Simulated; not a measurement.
The gradient vanishes at this geometry of C2H10OSi2 (drawn as OCC([SiH3])[SiH3]) (point group C1).

```xyz
15

O      0.3451    -1.8450    -1.5240
C     -0.5285    -1.1921    -0.6236
C     -0.1742     0.2771    -0.3799
Si     1.6150     0.4917     0.1672
Si    -1.3425     1.0774     0.8587
H      1.1274    -2.1357    -1.0484
H     -0.5705    -1.7315     0.3324
H     -1.5219    -1.2636    -1.0746
H     -0.2904     0.8290    -1.3219
H      1.9666    -0.6276     1.0889
H      1.7995     1.7747     0.8974
H      2.5637     0.4647    -0.9767
H     -2.7576     0.7483     0.5303
H     -1.0581     0.5793     2.2330
H     -1.1736     2.5534     0.8414
```
Charge 0, spin multiplicity 1.

**Question.** Minimum or saddle, according to PBE0/def2-TZVP, restricted as run?

**Answer.** Minimum. Vibrational wavenumbers (cm⁻¹): 43, 102, 121, 152, 169, 239 (the lowest ones). Another start of this set ends 0.96 kcal/mol lower at this level (same bonds; that end against this one: another conformation, C–C–O–H torsions 174° against 83°; C1).
